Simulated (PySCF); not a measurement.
**Tm(II) with different ligands**

Computed with PySCF 2.14.0, PBE0, def2-SVP on the ligands, density fitting, scalar-relativistic core potentials, no spin-orbit coupling, vacuum. The metal has lcecp-0-SVP with ECP59. Each complex is relaxed within the symmetry of a template of the same shape. Distances are means of the shortest metal–ligand contacts, charges and spins Mulliken's; removal energies are rigid, with the ligand's formal charge and no counterpoise, so too large; for an anion taken off a cation in vacuum most of it is the attraction of opposite charges, and multiply charged cations can part far more cheaply with an electron moved from ligand to metal. lcecp potentials hold a fixed number of 4f electrons in the core, out of states, spins and gaps. Ligands: MeCN acetonitrile.

| complex | point group | M–first ligand (Å) | charge on M (e) | removal of one first-named ligand (eV) | strongest infrared band, degenerate modes summed (cm⁻¹) | unstable modes (below −25 cm⁻¹) |
| --- | --- | --- | --- | --- | --- | --- |
| [Tm(PH3)]2+ | C3v | 3.057 | 1.58 | 2.23 | – | 0 |
| [Tm(CO)]2+ | C∞v | 2.759 | 1.80 | 1.16 | 2391 | 0 |
| [Tm(HCN)]2+ | C∞v | 2.438 | 1.75 | 2.61 | 2245 | 0 |
| [Tm(H2CO)]2+ | C2v | 2.274 | 1.74 | 2.79 | 1759 | 0 |
| [Tm(NH3)]2+ | C3v | 2.508 | 1.69 | 2.86 | 3504 | 0 |
| [Tm(H2O)]2+ | C2v | 2.353 | 1.76 | 2.59 | 576 | 0 |

(1) What does the calculation give for [Tm(MeCN)]2+?

One start shape was tried for each, so a minimum needn't be the lowest isomer.

Results:

(1) point group: C3v, M–first ligand (Å): 2.373, charge on M (e): 1.70, removal of one first-named ligand (eV): 3.33, unstable modes (below −25 cm⁻¹): 0.
```xyz
7

Tm    0.0000    0.0000   -0.5429
N     0.0000    0.0000    1.8302
C    -0.0001    0.0000    2.9934
C    -0.0001    0.0000    4.4275
H    -1.0394    0.0000    4.7971
H     0.5196   -0.9001    4.7971
H     0.5196    0.9001    4.7971
```

Run times: 28 timed runs behind this (inputs of 3 to 7 atoms) needed 0.1 to 39 s of wall time each (median 5.8 s), on 2 threads of various AMD EPYC, Arm Neoverse and Intel Xeon processors. The hosts were shared with other jobs, which can slow a run.
